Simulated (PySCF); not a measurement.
Species: cyclo[26]carbon `c1c#cc#cc#cc#cc#cc#cc#cc#cc#cc#cc#cc#cc#1`, charge 0, multiplicity 1, gas phase. Level: CAM-B3LYP-D3(BJ)/def2-SVP (PySCF). The geometry has D13h symmetry (within 0.05 Å) and had no frequency check at the DFT level, so a distortion to lower symmetry isn't ruled out. 1 Ha = 27.2114 eV.

```json
[
 {"state (all at the geometry of the parent)": "parent, N electrons", "total energy (Ha)": "-988.69107"},
 {"state (all at the geometry of the parent)": "N − 1 electrons", "total energy (Ha)": "-988.39662"},
 {"state (all at the geometry of the parent)": "N + 1 electrons", "total energy (Ha)": "-988.77524"}
]
```

Task: Work out the vertical ionisation energy, the vertical electron affinity, and from them the chemical potential μ = −(IE + EA)/2, the hardness η = IE − EA and the electrophilicity μ²/(2η).

Result: IE = E(N − 1) − E(N) = 0.29445 Ha = 8.01 eV. EA = E(N) − E(N + 1) = 0.08417 Ha = 2.29 eV. Both are measured against an electron at rest far away. Fundamental gap IE − EA = 5.72 eV. The basis has no diffuse functions, which puts the anion too high, so the affinity is too small and the gap too large. μ = −(8.01 + 2.29)/2 = -5.15 eV. η = 5.72 eV. μ²/(2η) = 2.32 eV.
